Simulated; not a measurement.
Q: Species: Ds. Configuration: [Rn] 5f14 6d9 7s1 (a chosen configuration; the ground configuration is not known). Method: scalar-relativistic Kohn-Sham, PBE, spin-polarised, spherical densities, finite nucleus; open shells are filled with parallel spins first (spin-orbit coupling, left out, can overturn this in heavy ions); Fermi nuclear charge, rms radius 6.05 fm (estimated from 0.836 A^(1/3) + 0.57 fm); computed with a radial shooting solver on a logarithmic mesh with Libxc functionals. Some entries of the table are withheld. Estimate them.

orbital  occ.  eigenvalue (hartree)  <r> (bohr)  <r^2> (bohr^2)
1s up       1             -6722.124     0.01016       0.0001500
1s down     1             -6722.124     0.01016       0.0001500
2s up       1             -1355.977     0.04262        0.002185
2s down     1             -1355.976     0.04262        0.002185
2p up       3             -1032.217     0.04255        0.002232
2p down     3             -1032.216     0.04255        0.002232
3s up       1             -361.3248      0.1111         0.01419
3s down     1             -361.3242      0.1111         0.01419
3p up       3             -274.7007      0.1202         0.01680
3p down     3             -274.7001      0.1202         0.01680
3d up       5             -219.9739      0.1107         0.01431
3d down     5             -219.9729      0.1107         0.01431
4s up       1             -101.8782      0.2371         0.06346
4s down     1             -101.8770      0.2371         0.06346
4p up       3             -73.82531      0.2647         0.07953
4p down     3             -73.82414      0.2647         0.07953
4d up       5             -52.98935      0.2733         0.08579
4d down     5             -52.98799      0.2733         0.08579
4f up       7             -33.34656      0.2601         0.07802
4f down     7             -33.34525      0.2601         0.07802
5s up       1             -25.70852      0.4699          0.2469
5s down     1             -25.70590      0.4699          0.2469
5p up       3             -16.43457      0.5419          0.3294
5p down     3             -16.43215      0.5419          0.3294
5d up       5              -8.92681      0.6137          0.4265
5d down     5              -8.92418      0.6136          0.4264
6s up       1              -4.34061      0.9753           1.060
6s down     1              -4.33155      0.9742           1.058
5f up       7              -2.04774      0.7523          0.6617
5f down     7              -2.04299      0.7514          0.6597
6p up       3              -1.94341       1.231           1.702
6p down     3              -1.92513       1.227           1.691
7s up       1              -0.30926       2.635           7.898
7s down     0              -0.27156       2.677           8.195
6d up       5                   (1)       1.942           4.483
6d down     4                   (2)       1.943           4.516

A: 
(1) 6d up eigenvalue (hartree): -0.22442
(2) 6d down eigenvalue (hartree): -0.19070

The calculation behind this took 0.49 s (wall time) on one thread (processor not recorded).
